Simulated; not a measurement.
Species: RuO3, charge 0, multiplicity 3. This is an excited triplet: at this geometry the singlet lies 0.87 eV lower at RI-MP2/CBS(def2-TZVPPD,def2-QZVPPD)+[CCSD(T)-MP2]/def2-SVPD. 
Geometry from a B3LYP-D3(BJ)/def2-TZVP optimisation:
```
Ru
O 1 1.6835
O 1 1.7091 2 124.52
O 1 1.7091 2 124.52 3 -180.00
```
Charge 0, spin multiplicity 3.

Wanted: vertical singlet-triplet gap (E(singlet) - E(triplet); the singlet is one closed-shell determinant, which may describe it poorly; each state is the SCF solution reached for its spin; the UHF <S^2> is 2.98 for the triplet (pure: 2.00); for the singlet the Hartree-Fock reference is unstable and T1 is 0.036; for the triplet T1 is 0.103), in kJ/mol. Cores are frozen in the correlated levels unless marked. UHF or UKS for open shells. Spin-orbit coupling is left out. Frozen are the shells of the preceding noble gas and the d and f shells that filled before the atom's block. Past Kr the def2 sets carry scalar-relativistic core potentials. CBS(X,Y): correlation extrapolated as X^-3; Hartree-Fock from the larger set. [CCSD(T)-MP2]/basis is that difference in the basis named.

RI-MP2/CBS(def2-TZVPPD,def2-QZVPPD)+[CCSD(T)-MP2]/def2-SVPD gives -84.2 kJ/mol.

Task: Another calculation gave -72.5 kJ/mol. Which level was it?
(A) r2SCAN/def2-TZVPD
(B) PBE/def2-TZVPD
(C) PBE0/def2-TZVPD
(D) SVWN5/def2-TZVPD

Result: D, SVWN5/def2-TZVPD. The others give -40.1 (r2SCAN), -29.1 (PBE0), -59.2 (PBE) kJ/mol.
